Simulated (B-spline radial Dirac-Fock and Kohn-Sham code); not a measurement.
Diagram lines of Th⁴⁺

System: the Th⁴⁺ ion, configuration 1s2 2s2 2p6 3s2 3p6 3d10 4s2 4p6 4d10 4f14 5s2 5p6 5d10 6s2 6p6, inside a Watson sphere of charge -4 and radius 2.2 Å (a model of the Madelung potential; inside it an electron's potential energy is raised by 26.2 eV).

These are calculated numbers from a radial finite-basis atomic code; the model is Dirac-Fock ΔSCF + Breit + QED. A line energy is the difference of two single-hole energies; the list is a selection of electric-dipole transitions between resolved j subshells. Correlation energy is missing from these numbers.

| line | energy (eV) | wavelength (Å) |
| --- | --- | --- |
| K-N3 | 108668.8 | 0.11409 |
| K-N2 | 108464.9 | 0.11431 |
| K-M3 | 105588.7 | 0.11742 |
| K-M2 | 104804.6 | 0.11830 |
| K-L3 | 93342.2 | 0.13283 |
| K-L2 | 89949.6 | 0.13784 |
| L1-O3 | 20288.9 | 0.61109 |
| L2-O4 | 19599.1 | 0.63260 |
| L1-N3 | 19504.2 | 0.63568 |
| L1-N2 | 19300.3 | 0.64239 |
| L2-N4 | 18974.0 | 0.65344 |
| L2-N1 | 18356.6 | 0.67542 |
